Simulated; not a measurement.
A structure relaxed at PBE-D4/def2-SVP, charge 0, singlet:

```xyz
7

Mg   -0.001   -0.003    0.006
C     1.688    0.810    0.776
C     2.720    1.306    1.241
H     3.625    1.740    1.650
C    -1.689   -0.813   -0.770
C    -2.720   -1.304   -1.243
H    -3.623   -1.735   -1.659
```

(1) Give its formula, name or SMILES and point group.

(2) Summarise the bond lengths by kind (pairs closer than 1.2 times the sum of covalent radii, bridged metal pairs left out).

Results:

(1) Mg(CCH)2 (C₄H₂Mg). Point group D∞h (tolerance 0.1 Å).

(2) 2 × C–Mg 2.03 Å; 2 × C–C 1.24 Å; 2 × C–H 1.08 Å.

Timing: the PBE-D4/def2-SVP relaxation behind this (7 atoms in its input) took 2.1 s of wall time on 4 threads of AMD EPYC 7R43. The host was shared, so the time is rough. The program was a development build.
